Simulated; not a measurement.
Reactions of CH3Cl2GaSe (`C[Se][Ga]([Cl])[Cl]`).

Isolated molecules relaxed with PBE0-D4/def2-TZVP; ΔE leaves out vibrations. CBS: MP2 limit from def2 TZ/QZ plus the TZ coupled-cluster correction, frozen cores. This one scheme is used for every species, atoms too. For atomizations the MP2-based limit and the directly extrapolated one differ by several kJ/mol either way, and by 10 to 25 for some Ge, Se and Sn compounds, so smaller differences from it don't rank the levels. Open shells (•) are unrestricted, without spin–orbit coupling. Spin–orbit coupling would lower the free atoms: a little for C, Cl; clearly for Ga, Se. For As, Ga, Ge, Se outer-core shells are correlated without core-valence functions, so the limit isn't a true one: a few kJ/mol of doubt a bond, and 10 to 20 or more in all where bonds break to atoms. Scalar relativity is left out up to krypton. One conformer a species, not always the lowest.

(1) Order these by ΔE at CCSD(T)/CBS, lowest first. (Best estimate.)
A. `C[Se][Ga]([Cl])[Cl]` + `[AsH3]` → `C[Se][AsH2]` + `[Cl][GaH][Cl]`
B. `C[Se][Ga]([Cl])[Cl]` + `C[Si](C)(C)O` → `C[Si](C)(C)[O][Ga]([Cl])[Cl]` + `C[SeH]`
C. `C[Se][Ga]([Cl])[Cl]` → C• + 2 Cl• + Ga• + 3 H• + Se•
D. `C[Se][Ga]([Cl])[Cl]` + `[CH3][GeH3]` → `[CH3][GeH2][Se]C` + `[Cl][GaH][Cl]`
E. `C[Se][Ga]([Cl])[Cl]` + CH₃NH₂ → `C[NH][Ga]([Cl])[Cl]` + `C[SeH]`
F. `C[Se][Ga]([Cl])[Cl]` + `OC(F)[SeH]` → `C[Se]C(O)F` + `[Cl][Ga]([Cl])[SeH]`

Largest T1 diagnostic: 0.013, for Ga•.

## Answers

(1) F (+3.1 kJ/mol), B (+35.5 kJ/mol), D (+43.6 kJ/mol), E (+59.3 kJ/mol), A (+71.8 kJ/mol), C (+2579.4 kJ/mol).

Wall times of runs on species here (4 to 17 atoms): PBE0-D4/def2-TZVP relaxation (14 runs), 1.4 s to 2.1 min each on 2 to 4 threads, plus one NVIDIA H100 GPU for 2 of the runs; PBE0-D4/def2-TZVP vibrational analysis (12 runs), 4.7 s to 7.1 min each on 2 to 4 threads, plus one NVIDIA H100 GPU for one of the runs. They ran on various AMD EPYC, Arm Neoverse and Intel Xeon processors (where recorded). Some hosts and some GPUs were shared, and the program was a development build.
